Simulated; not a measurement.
At59+, configuration [Ar] 3d8.

Calculated with a radial shooting solver on a logarithmic mesh with Libxc functionals: non-relativistic Kohn-Sham, LDA (Slater exchange, Perdew-Wang correlation), spin-unpolarised, spherical densities, point nucleus; relativity is left out, which matters for an element this heavy.

Energy parts (eV):
total: -495192.89
kinetic: 495119.10
electron-nucleus: -1058474.09
Hartree: 74504.72
exchange-correlation: -6342.62

Orbitals (lengths in bohr, moments of r in powers of bohr; r(max) is where P^2 peaks):
| orbital | occ. | eigenvalue (eV) | <r^2> | <1/r> | r(max) |
|---|---|---|---|---|---|
| 1s | 2 | -88818.70 | 0.0004236 | 84.41 | 0.01182 |
| 2s | 2 | -18098.27 | 0.006493 | 20.02 | 0.06399 |
| 2p | 6 | -17611.01 | 0.004773 | 20.05 | 0.04954 |
| 3s | 2 | -6842.010 | 0.03721 | 8.107 | 0.1708 |
| 3p | 6 | -6622.981 | 0.03380 | 8.066 | 0.1599 |
| 3d | 8 | -6231.985 | 0.02535 | 7.981 | 0.1243 |

The highest occupied level is 3d at -6232.0 eV. Summed over all electrons, <r^2> = 0.5225 bohr^2, which gives a Langevin (diamagnetic) susceptibility term of -0.414 x 10^-6 cm^3/mol. The density falls to 0.001 e/bohr^3 at r = 0.56 bohr.

The calculation behind this took 0.06 s on one thread (processor not recorded).
